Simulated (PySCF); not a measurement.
All values below come from PBE-D3(BJ)/def2-TZVP // PBE0-D4/def2-TZVP (PySCF 2.14.0). Isolated molecules, 0 K electronic values unless said otherwise. One relaxed conformer stands for a flexible species; it need not be the lowest. Excitations are Tamm–Dancoff values on a coarser integration grid. The basis has no diffuse functions, so Rydberg states are missing or too high.

Reference species (SMILES): `CC([SiH2]Cl)=O` (O–C–Si–Cl torsion 180°) (neutral, multiplicity 1).

```json
{
 "S1–T1 gap (TDA)": "0.71 eV",
 "T1 excitation (TDA)": "2.75 eV",
 "S1 excitation (TDA)": "3.46 eV",
 "HOMO": "-5.77 eV"
}
```

Changed species: `Cl[SiH2]SC` (C–S–Si–Cl torsion 64°) (X = methylthio; the reference has X = acetyl).

**Question.** What does the change do to the S1–T1 gap (TDA), T1 excitation (TDA), S1 excitation (TDA) and HOMO?

**Answer.** the S1–T1 gap (TDA) falls by 0.28 eV, to 0.43 eV; the T1 excitation (TDA) increases by 2.12 eV, to 4.87 eV; the S1 excitation (TDA) increases by 1.83 eV, to 5.29 eV; the HOMO falls by 0.34 eV, to -6.11 eV.
